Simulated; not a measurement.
The numbers below are computed, except where a source is named.
Mc XXVIII, configuration [Hg] 5f(5/2: 5, 7/2: 3) (not the ground configuration). Level of theory: Dirac Kohn-Sham, PBE, spin-unpolarised, spherical densities, finite nucleus; Fermi nuclear charge, rms radius 6.1 fm (estimated from 0.836 A^(1/3) + 0.57 fm) (a radial shooting solver on a logarithmic mesh with Libxc functionals).

Unscreened Slater integrals over Kohn-Sham orbitals (hartree). Large and small components are both included.

integral,value
"F0(5f7/2,5f7/2)",1.5193
"F2(5f7/2,5f7/2)",0.78912
"F4(5f7/2,5f7/2)",0.53681
"F6(5f7/2,5f7/2)",0.40419
"F0(5f7/2,5f5/2)",1.5315
"F2(5f7/2,5f5/2)",0.79439
"F4(5f7/2,5f5/2)",0.54014
"G2(5f7/2,5f5/2)",0.79100
"G4(5f7/2,5f5/2)",0.53819
"G6(5f7/2,5f5/2)",0.40520
"F0(5f7/2,6s1/2)",1.2851
"G3(5f7/2,6s1/2)",0.30398
"F0(5f7/2,5d5/2)",1.5744
"F2(5f7/2,5d5/2)",0.81768
"F4(5f7/2,5d5/2)",0.55767
"G1(5f7/2,5d5/2)",1.0125
"G3(5f7/2,5d5/2)",0.65034
"G5(5f7/2,5d5/2)",0.47489
"F0(5f5/2,5f5/2)",1.5440
"F2(5f5/2,5f5/2)",0.80041
"F4(5f5/2,5f5/2)",0.54422
"F0(5f5/2,6s1/2)",1.2913
"G3(5f5/2,6s1/2)",0.29268
"F0(5f5/2,5d5/2)",1.5882
"F2(5f5/2,5d5/2)",0.82533
"F4(5f5/2,5d5/2)",0.56309
"G1(5f5/2,5d5/2)",1.0175
"G3(5f5/2,5d5/2)",0.65487
"G5(5f5/2,5d5/2)",0.47845
"F0(6s1/2,6s1/2)",1.1613
"F0(6s1/2,5d5/2)",1.3146
"G2(6s1/2,5d5/2)",0.26885
"F0(5d5/2,5d5/2)",1.6395
"F2(5d5/2,5d5/2)",0.86544
"F4(5d5/2,5d5/2)",0.59768

Timing: the run behind this took 0.23 s (wall time) on one thread (processor not recorded).
